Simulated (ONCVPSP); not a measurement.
How hard is this Pm ONCV potential?

ONCVPSP 4.0.1 input, shortened (lines: element, Z, core and valence counts, functional; n l f; lmax; l rc ep ncon nbas qcut; lloc lpopt rc5 dvloc0; l nproj debl; icmod fcfact rcfact), PBE, scalar-relativistic:

```
  Pm 61.00    9    5        4      upf
    1    0    2.00
    2    0    2.00
    2    1    6.00
    3    0    2.00
    3    1    6.00
    3    2   10.00
    4    0    2.00
    4    1    6.00
    4    2   10.00
    4    3    4.00
    5    0    2.00
    5    1    6.00
    5    2    1.00
    6    0    2.00
    3
    0    2.30    0.00    4    7    6.70
    1    1.80    0.00    4    8    4.30
    2    1.55    0.00    3    6    6.20
    3    1.55    0.00    3    7    9.50
    2    5    1.55    0.00
    0    2    3.90
    1    1    1.20
    2    0    3.70
    3    2    0.60
    2    0.40    0.95
```

Task: For each optimised wave give the share of its norm inside rc, the residual kinetic energy above qcut (Ha) and the cutoffs (Ha) for errors of 10, 1, 0.1 and 0.01 mHa per electron.

Result:

```tsv
wave	norm inside rc	residual KE	10 mHa	1 mHa	0.1 mHa	0.01 mHa
5s	0.956	5.7e-08	9.7	13.0	15.7	18.1
6s	0.067	2.1e-08	7.2	11.4	14.8	17.4
5p	0.655	4.1e-03	4.9	32.8	61.2	78.5
5d	0.120	8.4e-05	5.2	7.4	16.1	73.2
4f	0.880	3.0e-04	37.4	42.3	90.1	not reached
f projector 2	0.018	2.4e-05	28.9	36.6	41.9	52.9
```

The occupied waves need 42 Ha and 90 Ha for 1 and 0.1 mHa. 3 of 4 tests not solved or not reliable.

Timing: the ONCVPSP run behind this took 4.6 s of wall time on one thread (processor not recorded).
